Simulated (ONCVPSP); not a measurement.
**PBE ONCV dataset for silicon, fully relativistic all-electron reference.**

```
Element                 : silicon
Generator               : ONCVPSP 4.0.1
Type                    : optimised norm-conserving Vanderbilt (ONCV)
Functional              : PBE
Relativity              : fully relativistic
Frozen core             : [He]
Valence charge          : 12
Reference configuration : 2s2 2p6 3s2 3p1 (charge +1)
Partial waves           : 2s+3s: rc 1.00 bohr, ncon 5, nbas 9, qcut 13.4 1/bohr, 2 projectors; 2p+3p: rc 0.80 bohr, ncon 4, nbas 7, qcut 18.5 1/bohr, 2 projectors
Local potential         : polynomial inside 0.75 bohr (lpopt 5, dvloc0 0 Ha)
Core correction         : none
```

Open shells are filled in proportion to 2j + 1.

What the tests gave:

| Property | Result |
| --- | --- |
| Cutoffs needed | 127 Ha and 144 Ha (the cutoffs (Ha) at which the residual kinetic energy of the hardest occupied pseudo-wave falls to 1 and 0.1 mHa per electron) |
| Ghost test | no bound ghost flagged; no localised positive-energy state flagged |
| Largest excitation error | +1.4 meV (all-electron minus pseudo) for 2s2 2p6 3s2 3p0, out of 4 test configurations |

Generation and tests took about 2.9 s on one core of a shared server CPU.
